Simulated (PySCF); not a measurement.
CH8Si2, charge +1, quartet, at a GFN2-xTB geometry of the parent state (a state made from the parent by changing its charge; the spin is typed, not shown lowest).

The PySCF input:
```python
from pyscf import gto, scf, dft

mol = gto.Mole()
mol.atom = '''
    Si    1.469501    0.675243   -0.004315
    C     0.249959   -0.773362   -0.140745
    Si   -1.582865   -0.324499    0.068147
    H     2.839701    0.182994   -0.185178
    H     1.181014    1.668952   -1.040543
    H     1.358676    1.297376    1.316715
    H     0.513805   -1.524899    0.604684
    H     0.384534   -1.254531   -1.110514
    H    -1.982528    0.632796   -0.965442
    H    -1.804865    0.261220    1.391816
    H    -2.402995   -1.534148   -0.060719
'''
mol.basis = '3-21g'
mol.charge = 1
mol.spin = 3
mol.verbose = 4
mol.build()

mf = dft.UKS(mol)
mf.xc = 'b3lyp'
mf.kernel()
mf.analyze()
```

**Question.** What does this run give for the HOMO energy, total energy, <S^2>, number of basis functions, nuclear repulsion energy?

**Answer.** 
| Item | Value |
|---|---|
| HOMO energy | -6.38 eV |
| total energy | -1235.831963 Ry |
| <S^2> | 3.758 |
| number of basis functions | 51 |
| nuclear repulsion energy | 150.4499 Eh |

These values belong to the state on which the SCF converged, which isn't shown to be the lowest.
